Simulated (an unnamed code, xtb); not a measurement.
One start relaxed at several levels (xtb for GFN2-xTB, else the unnamed code in def2-TZVP; the unnamed code runs restricted): H6O2Si3 (intended: SMILES O1[SiH2]O[SiH2][SiH2]1), positions of O3 and Si5 exchanged.

```xyz
11

O      0.1998    -0.8191     1.4524
Si    -1.0243     0.3709     1.1672
O      0.8998    -1.0917    -0.0863
Si     0.3575     0.7510    -1.1477
Si    -0.5116     1.5984     0.0600
H     -1.3806     1.0025     2.4459
H     -2.2268    -0.2895     0.6351
H     -0.5154     0.4571    -2.2938
H      1.5566     1.5062    -1.5388
H      0.2855    -2.2643    -0.7263
H      2.3593    -1.2215     0.0323
```
Charge 0, spin multiplicity 1.

Bonds are judged by distance (1.2 times the sum of covalent radii, 1.32 for bridging hydrogen, 1.5 where pieces are held stiffly; atoms across a flat four-ring of two O, N, S or halogen bridges, and doubly bridged s-block atoms, are not joined).

| level | first stationary point | lowering from it (kcal/mol) | final structure | point group | O–Si bonds (Å) | Si–Si bonds (Å) | O–H bonds (Å) | lowest mode (cm⁻¹) | rough cost (core-s, shared machine) |
|---|---|---|---|---|---|---|---|---|---|
| GFN2-xTB | minimum | 0.0 | O[SiH2][Si][SiH2]O | C1 | 1.643 to 1.671 | 2.311 to 2.329 | 0.952 to 0.956 | 74 | - |
| PBE | minimum | 0.0 | lost O–Si, Si–O, Si–H, Si–H; formed O–H, Si–Si, O–H, Si–H (bonds: 2 H–O, 5 H–Si, 2 O–Si, 2 Si–Si) | C1 | 1.642 to 1.709 | 2.231 to 2.381 | 0.971 to 0.993 | 48 | 600 |
| PBE0 | minimum | 0.0 | lost O–Si, Si–O, Si–H, Si–H; formed O–H, Si–Si, O–H, Si–H (bonds: 2 H–O, 5 H–Si, 2 O–Si, 2 Si–Si) | C1 | … | … | … | 54 | 1000 |

Estimate the withheld PBE0 entries.


- PBE0, O–Si bonds (Å): 1.622 to 1.688
- PBE0, Si–Si bonds (Å): 2.211 to 2.367
- PBE0, O–H bonds (Å): 0.960 to 0.978

GFN2-xTB: Another start of this set ends 105.1 kcal/mol lower at this level (the intended structure, SMILES O1[SiH2]O[SiH2][SiH2]1; C2v).
PBE: Another start of this set ends 70.3 kcal/mol lower at this level (the intended structure, SMILES O1[SiH2]O[SiH2][SiH2]1; C2v).
PBE0: Another start of this set ends 77.7 kcal/mol lower at this level (the intended structure, SMILES O1[SiH2]O[SiH2][SiH2]1; C2v).
